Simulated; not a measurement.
Consider the redistribution: `[OH][Ga]([OH])[O][SiH3]` + `[OH][AlH][CH2][SeH]` → `[OH][Ga]([OH])[SeH]` + `[OH][AlH][CH2]O[SiH3]`.

Gas-phase electronic energies from the program, PBE0-D4/def2-TZVP geometries. CBS: MP2 limit from def2 TZ/QZ plus the TZ coupled-cluster correction, frozen cores. For Ga, Se outer-core shells are correlated without core-valence functions, which leaves a few kJ/mol of doubt a bond. Scalar relativity is left out up to krypton. Each species was taken in one conformer, which may not be the lowest. Close contacts that the SMILES don't draw, and that count in the energies: Se···Al 2.72 Å in `[OH][AlH][CH2][SeH]`.

| species | SCS-MP2/def2-QZVPP energy (Eh) |
| --- | --- |
| `[OH][Ga]([OH])[O][SiH3]` | -2441.33620 |
| `[OH][AlH][CH2][SeH]` | -2758.64136 |
| `[OH][Ga]([OH])[SeH]` | -4476.29976 |
| `[OH][AlH][CH2]O[SiH3]` | -723.65533 |

Problem. Work out ΔE.

Solution. ΔE = (-4476.29976) + (-723.65533) − (-2441.33620) − (-2758.64136) = 0.02247 Eh = +59.0 kJ/mol. CCSD(T)/CBS gives +49.9 kJ/mol.

Largest T1 diagnostic among the species: 0.014.

From PBE to PBE0 (25 % exact exchange), in def2-TZVPP and without D4, ΔE moves by +4.6 kJ/mol.

Wall-clock times of runs on species here: PBE0-D4/def2-TZVP vibrational analysis (2 runs), 39 s to 2 min each. They ran on 2 to 4 threads of AMD EPYC 7R13 (where recorded), plus one NVIDIA H100 GPU for one of the runs. Some shared hosts and GPUs; development build.
